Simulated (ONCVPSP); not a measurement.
**PBEsol ONCV dataset for hydrogen, scalar-relativistic all-electron reference.**

- Element: hydrogen (H)
- Generator: ONCVPSP 4.0.1
- Type: optimised norm-conserving Vanderbilt (ONCV)
- Functional: PBEsol
- Relativity: scalar-relativistic
- Frozen core: none
- Valence charge: 1
- Reference configuration: 1s1
- Partial waves: 1s: rc 1.00 bohr, ncon 4, nbas 7, qcut 8.2 1/bohr, 3 projectors, debl 3.3 Ha; p scattering state at 0.44 Ha: rc 0.95 bohr, ncon 4, nbas 7, qcut 8.8 1/bohr, 2 projectors, debl 3.6 Ha
- Local potential: polynomial inside 0.80 bohr (lpopt 5, dvloc0 6 Ha)
- Core correction: none

All-electron outer shells of the reference configuration (PBEsol, scalar-relativistic, ld1.x):

```csv
shell,level (eV),outermost node (bohr),outermost maximum (bohr)
1s,-6.33,–,1.05
```

(1) Estimate the cutoffs (Ha) at which the residual kinetic energy of the hardest occupied pseudo-wave falls to 1 and 0.1 mHa per electron.

(2) Does the potential have ghost states?

Answers

(1) 19 Ha and 28 Ha.

(2) No bound ghost flagged; no localised positive-energy state flagged.

Timing: the ONCVPSP run behind this took 1.4 s on one thread (processor not recorded).
